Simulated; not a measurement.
Consider the substitution at a C–C bond: `CC#CCCCC` + CH₃NH₂ → `CCCNC` + `CC#CC`.

Program: an electronic-structure code. Geometries: PBE0-D4/def2-TZVP. ΔE: electronic, gas phase. CCSD(T)/CBS is the MP2 limit (def2-TZVPP, def2-QZVPP) plus CCSD(T) − MP2 in def2-TZVPP, frozen cores. Functionals use def2-TZVPP. B3LYP here is the variant with VWN-RPA as its local correlation; programs differ in this. HSE06 is defined as in plane-wave codes. Each species was taken in one conformer, which may not be the lowest.

```json
{"level": "B3LYP-D4", "ΔE (kJ/mol)": "17.4", "difference from CCSD(T)/CBS": "-6.1"}
{"level": "HSE06-D4", "ΔE (kJ/mol)": "19.6", "difference from CCSD(T)/CBS": "-3.9"}
{"level": "PBE", "ΔE (kJ/mol)": "17.7", "difference from CCSD(T)/CBS": "-5.8"}
{"level": "revPBE", "ΔE (kJ/mol)": "19.7", "difference from CCSD(T)/CBS": "-3.8"}
{"level": "RPA@PBE/def2-TZVPP", "ΔE (kJ/mol)": "21.7", "difference from CCSD(T)/CBS": "-1.8"}
{"level": "MP2/def2-SVP", "ΔE (kJ/mol)": "17.0", "difference from CCSD(T)/CBS": "-6.5"}
{"level": "HF/def2-TZVPP", "ΔE (kJ/mol)": "20.3", "difference from CCSD(T)/CBS": "-3.2"}
{"level": "MP2/def2-TZVPP", "ΔE (kJ/mol)": "24.3", "difference from CCSD(T)/CBS": "0.8"}
{"level": "HF/def2-QZVPP", "ΔE (kJ/mol)": "20.8", "difference from CCSD(T)/CBS": "-2.7"}
{"level": "CCSD/CBS(def2)", "ΔE (kJ/mol)": "23.5", "difference from CCSD(T)/CBS": "0.0"}
{"level": "CCSD(T)/CBS", "ΔE (kJ/mol)": "23.5", "difference from CCSD(T)/CBS": "0"}
```

Largest T1 diagnostic among the species: 0.011.

At CCSD(T), def2-SVP lies −9.3 kJ/mol from the extrapolated value and def2-TZVPP −1.7 kJ/mol. Leaving LDA and LC-ωPBE aside and taking each functional with its dispersion term where it has one, the values, not all of them listed here, spread over 6.1 kJ/mol, from BLYP-D4 to PBE-QIDH. LDA lies −5.1 kJ/mol from PBE without D4.

CCSD(T)/CBS has its own doubt, a few kJ/mol and more with outer-core shells, so smaller differences from it don't rank the levels.

Wall times of runs on species here (7 to 19 atoms): BLYP-D4/def2-TZVPP single point (4 runs), 0.9 to 4.1 s each on 2 to 4 threads, plus one NVIDIA H100 GPU for one of the runs; PBE0-D4/def2-TZVP vibrational analysis (3 runs), 25 s to 2.6 min each on 2 to 4 threads. They ran on AMD EPYC 7R13 or Intel Xeon Platinum 8581C (where recorded). Some hosts and some GPUs were shared with other jobs. The program was a development build.
